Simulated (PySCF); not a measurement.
Job file and geometry (Å, from GFN2-xTB) of an NMR shielding run on `[GeH3][O]CC[SiH2][O][GeH3]`, C₂H₁₂Ge₂O₂Si, GIAO PBE0/pcSseg-1 NMR shielding, non-relativistic, gas phase in PySCF 2.14.0, density-fitted response routines; density fitting, a coarse starting grid and PySCF grid level 2 are the driver's defaults:

```
$ OMP_NUM_THREADS=1 python probes_run.py task.json out

{"job": {"kind": "nmr", "xc": "PBE0", "basis": "pcSseg-1"}, "charge": 0, "multiplicity": 1}
Ge     2.884498     1.649471     0.074280
O      2.059153     0.279459    -0.610927
C      0.852954    -0.283793    -0.141592
C      0.224892    -1.141525    -1.223596
Si    -1.450056    -1.867851    -0.682905
O     -2.370732    -0.742805     0.040581
Ge    -2.523583     0.772661     0.874091
H      4.000643     1.804607    -0.896773
H      1.952759     2.832385     0.117481
H      3.363594     1.347479     1.470323
H      1.048854    -0.886263     0.754663
H      0.148535     0.516231     0.142713
H      0.919510    -1.939440    -1.484831
H      0.107779    -0.525636    -2.117171
H     -1.256616    -2.934110     0.303693
H     -2.232293    -2.283847    -1.845159
H     -3.972633     0.808861     1.245597
H     -1.619553     0.739707     2.073114
H     -2.147508     1.863661    -0.085880
```

Q: Write the output of this run.

A: 
```
coarse grid: 71632 points
cycle   1  E = -4675.7603835753  dE = -6.280e-01  |g| = 1.586e+00  |ddm| = 4.061e+00
cycle   2  E = -4675.2083139132  dE =  5.521e-01  |g| = 2.283e+00  |ddm| = 2.582e+00
cycle   3  E = -4676.0075801227  dE = -7.993e-01  |g| = 3.950e-01  |ddm| = 2.052e+00
cycle   4  E = -4676.0335526358  dE = -2.597e-02  |g| = 9.901e-02  |ddm| = 3.092e-01
cycle   5  E = -4676.0345678619  dE = -1.015e-03  |g| = 1.508e-02  |ddm| = 7.229e-02
cycle   6  E = -4676.0346107211  dE = -4.286e-05  |g| = 5.360e-03  |ddm| = 1.833e-02
cycle   7  E = -4676.0346168463  dE = -6.125e-06  |g| = 1.291e-03  |ddm| = 4.891e-03
final grid: 147304 points
cycle   8  E = -4676.0347355385  dE =  8.914e-08  |g| = 1.771e-03  |ddm| = 3.556e-03
cycle   9  E = -4676.0347348168  dE =  7.218e-07  |g| = 2.698e-03  |ddm| = 3.051e-03
cycle  10  E = -4676.0347361063  dE = -1.290e-06  |g| = 2.590e-04  |ddm| = 1.905e-03
cycle  11  E = -4676.0347361197  dE = -1.337e-08  |g| = 3.011e-05  |ddm| = 2.252e-04
cycle  12  E = -4676.0347361198  dE = -1.837e-10  |g| = 5.356e-06  |ddm| = 3.262e-05
converged SCF energy = -4676.0347361198

GIAO shielding tensors (ppm)
atom      isotropic    diamagn.    paramagn.     s11        s22        s33       span
  0 Ge    1408.673    2756.484   -1347.811   1279.306   1300.294   1646.420    367.114
  1 O      321.855     403.228     -81.373    293.038    326.551    345.977     52.939
  2 C      117.956     251.099    -133.143     85.486    101.630    166.754     81.267
  3 C      161.766     255.532     -93.766    138.299    167.354    179.646     41.347
  4 Si     370.019     879.712    -509.693    321.681    359.205    429.170    107.489
  5 O      350.033     403.887     -53.854    252.906    386.948    410.244    157.338
  6 Ge    1410.952    2757.942   -1346.989   1295.995   1320.199   1616.663    320.667
  7 H       27.006      28.731      -1.726     19.759     22.712     38.546     18.787
  8 H       26.837      29.683      -2.846     20.232     23.242     37.036     16.804
  9 H       26.777      29.027      -2.250     20.299     22.329     37.704     17.405
 10 H       27.617      34.415      -6.799     22.644     28.293     31.913      9.268
 11 H       27.843      37.639      -9.797     19.903     27.175     36.451     16.548
 12 H       30.701      31.396      -0.695     26.827     28.964     36.311      9.484
 13 H       30.116      33.192      -3.076     26.929     29.141     34.278      7.349
 14 H       26.572      29.532      -2.960     22.632     25.083     31.999      9.367
 15 H       26.518      28.395      -1.877     22.470     24.875     32.210      9.740
 16 H       26.660      28.124      -1.464     19.333     22.101     38.544     19.211
 17 H       26.670      30.792      -4.121     20.205     23.274     36.532     16.326
 18 H       26.577      30.645      -4.068     20.228     23.053     36.450     16.221
```

Relativistic effects, spin–orbit coupling among them, are left out; they matter for Ge and for the light atoms bonded to it.

Size and cost of the density-fitted run: 234 basis functions, 2.1 min wall time on 1 thread of an Arm Neoverse N1, shared host; peak memory 1.1 GiB.
